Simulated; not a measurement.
The numbers below are computed, except where a source is named.
Nd22+, 38 electrons, occupied as [Kr] 4d2.

Level of theory: non-relativistic Kohn-Sham, B86b exchange with PBE correlation, spin-polarised, spherical densities, point nucleus; open shells are filled with parallel spins first (spin-orbit coupling, left out, can overturn this in heavy ions); relativity is left out, which matters for an element this heavy (a radial shooting solver on a logarithmic mesh with Libxc functionals).

Energy parts (hartree):
part                       energy
total                  -9079.8664
kinetic                 9077.8445
electron-nucleus      -20606.5431
Hartree                 2640.6558
exchange-correlation    -191.8236

Orbitals (lengths in bohr, moments of r in powers of bohr):
orbital  occ.  eigenvalue (hartree)      <r^4>
1s up       1             -1534.730  1.849e-06
1s down     1             -1534.730  1.849e-06
2s up       1             -260.2807  0.0003163
2s down     1             -260.2245  0.0003163
2p up       3             -247.9518  0.0002030
2p down     3             -247.9097  0.0002029
3s up       1             -73.79163    0.01182
3s down     1             -73.76380    0.01179
3p up       3             -68.44108    0.01090
3p down     3             -68.41108    0.01087
3d up       5             -58.56084   0.007979
3d down     5             -58.51571   0.007960
4s up       1             -30.19392     0.2113
4s down     1             -30.03383     0.2121
4p up       3             -28.04381     0.2251
4p down     3             -27.88509     0.2261
4d up       2             -24.24391     0.2478
4d down     0             -24.08769     0.2494
5s up       0             -16.17746      2.031
5s down     0             -16.10912      2.047
5p up       0             -15.22447      2.255
5p down     0             -15.15850      2.275

The highest occupied level is 4d up at -659.71 eV. Summed over all electrons, <r^2> = 5.437 bohr^2, which gives a Langevin (diamagnetic) susceptibility term of -4.31 x 10^-6 cm^3/mol. The density falls to 0.001 e/bohr^3 at r = 1.48 bohr. For comparison, the ionisation energy in NIST's Atomic Spectra Database is 678 eV (theoretical). In exact Kohn-Sham theory the highest level is minus the ionisation energy, but local and semilocal functionals leave it too shallow, through self-interaction and a potential that decays too fast; potentials with the right tail come closer. Spin moment in Bohr magnetons: 2. Virial ratio -V/T = 2.00022. The spin density at the nucleus is -1.639 e/bohr^3 (1s -0.135, 2s -1.388, 3s -0.800, 4s 0.685).

Time and hardware: the run behind this took 0.21 s of wall time on one thread (processor not recorded).
